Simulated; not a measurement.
`C#[C][InH2]` + `C#C[SiH](F)F` → `C#C[Si](F)(F)C#C` + `[InH3]` at 700 K and 1 bar (formal exchange of groups at a C–In bond).

Computed with an electronic-structure code on PBE0-D4/def2-TZVP structures; ΔE is electronic, products minus reactants. CCSD(T)/CBS adds triple-zeta CCSD(T) − MP2 to the extrapolated MP2 energy (def2 sets, frozen cores). def2 core potentials past Kr. For In outer-core shells are correlated without core-valence functions, which leaves a few kJ/mol of doubt a bond.

| species | CCSD(T)/CBS energy (Eh) | H − E (kJ/mol) | S (J/(mol·K)) |
| --- | --- | --- | --- |
| `C#[C][InH2]` | -267.62648 | 130.9 | 373.5 |
| `C#C[SiH](F)F` | -566.05448 | 151.4 | 409.5 |
| `C#C[Si](F)(F)C#C` | -642.11440 | 201.6 | 484.7 |
| `[InH3]` | -191.56739 | 77.3 | 275.7 |

H − E and S are ideal-gas, rigid-rotor, harmonic terms from PBE0-D4/def2-TZVP. 1 Eh = 2625.50 kJ/mol, R = 8.31446 J/(mol·K).

Q: By hand: ΔE, ΔH, ΔS and ΔG.

A: ΔE = (-642.11440) + (-191.56739) − (-267.62648) − (-566.05448) = -0.00083 Eh = -2.2 kJ/mol. Δ(H − E) = 201.6 + 77.3 − 130.9 − 151.4 = -3.4, so ΔH = -5.6 kJ/mol. ΔS = 484.7 + 275.7 − 373.5 − 409.5 = -22.6 J/(mol·K). ΔG = -5.6 − 700 × (-22.6)/1000 = 10.2 kJ/mol.

Q: By hand: the equilibrium constant, and the temperature at which ΔG would vanish if ΔH and ΔS stayed fixed.

A: log₁₀ K = −ΔG/(RT ln 10) = -0.8. ΔG = 0 at ΔH/ΔS = 248 K, though so small a ΔH makes that figure unsure.

TΔS isn't small against ΔH here. A doubt of 5 kJ/mol in ΔE shifts log₁₀ K by 0.4 here. These are equilibria of isolated gas molecules and say nothing of rates. Largest T1 diagnostic: 0.015 (customary marks: 0.02 for closed shells, 0.045 for open ones).

Wall times of runs on species here (4 to 9 atoms): PBE0-D4/def2-TZVP relaxation (4 runs), 6.5 to 23 s each; PBE0-D4/def2-TZVP vibrational analysis (4 runs), 30 s to 2.2 min each. They ran on 2 to 4 threads of Arm Neoverse V2 (where recorded). Some hosts were shared, so the times are rough. The program was a development build.
